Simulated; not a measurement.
The numbers below are computed, except where a source is named.
All-electron atom: Lv in [Rn] 5f14 6d10 7s2 7p4 (a chosen configuration; the ground configuration is not known). Code: a radial shooting solver on a logarithmic mesh with Libxc functionals. Model: scalar-relativistic Kohn-Sham, B86b exchange with PBE correlation, spin-polarised, spherical densities, finite nucleus; open shells are filled with parallel spins first (spin-orbit coupling, left out, can overturn this in heavy ions); Fermi nuclear charge, rms radius 6.12 fm (estimated from 0.836 A^(1/3) + 0.57 fm).

Unscreened Slater integrals over Kohn-Sham orbitals (hartree). They are taken over the spin-up orbitals.

| integral | value |
|---|---|
| F0(7p,7p) | 0.29947 |
| F2(7p,7p) | 0.16145 |
| F0(7p,7s) | 0.35010 |
| G1(7p,7s) | 0.16371 |
| F0(7p,6d) | 0.36965 |
| F2(7p,6d) | 0.12205 |
| G1(7p,6d) | 0.050106 |
| G3(7p,6d) | 0.040786 |
| F0(7s,7s) | 0.45828 |
| F0(7s,6d) | 0.51842 |
| G2(7s,6d) | 0.17186 |
| F0(6d,6d) | 0.63986 |
| F2(6d,6d) | 0.34366 |
| F4(6d,6d) | 0.23274 |

Derived for the open shells (J is the average intra-shell exchange parameter used in DFT+U). 7p: J = F2/5 = 0.03229 hartree.

Timing: the calculation behind this needed 0.91 s on one thread (processor not recorded).
